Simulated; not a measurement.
Consider the ligand exchange at the Al–O bond: `NC(=S)[O][AlH2]` + `[SiH3][SeH]` → `[AlH2][Se][SiH3]` + `NC(O)=S`.

Isolated molecules relaxed with PBE0-D4/def2-TZVP; ΔE leaves out vibrations. CBS: MP2 limit from def2 TZ/QZ plus the TZ coupled-cluster correction, frozen cores. DFT in def2-TZVPP. For Se outer-core shells are correlated without core-valence functions, which leaves a few kJ/mol of doubt a bond. Scalar relativity is left out up to krypton. Each species was taken in one conformer, which may not be the lowest.

```json
{"level": "B2PLYP", "ΔE (eV)": "-0.20"}
{"level": "MP2/def2-TZVPP", "ΔE (eV)": "-0.29"}
{"level": "CCSD(T)/def2-TZVPP", "ΔE (eV)": "-0.24"}
{"level": "MP2/def2-QZVPP", "ΔE (eV)": "-0.29"}
```

What does CCSD(T)/CBS give? (Estimate.)

Computed: -0.27 eV. The listed levels differ from it by 0.07, -0.02, 0.03, -0.02 eV.

Largest T1 diagnostic among the species: 0.017.

In def2-TZVPP, CCSD(T) changes the Hartree–Fock value by −0.05 eV (the triples alone add −0.02 eV) and MP2 changes it by −0.09 eV.

CCSD(T)/CBS has its own doubt, a few kJ/mol and more with outer-core shells, so smaller differences from it don't rank the levels.

Wall times of runs on species here (6 to 9 atoms): PBE0-D4/def2-TZVPP single point (4 runs), 1.4 to 4.4 s each on 2 to 4 threads; PBE0-D4/def2-TZVP vibrational analysis (3 runs), 33 s to 2.5 min each on 2 threads. They ran on Arm Neoverse V1 or Arm Neoverse V2 (where recorded). Some hosts were shared, so the times are rough. The program was a development build.
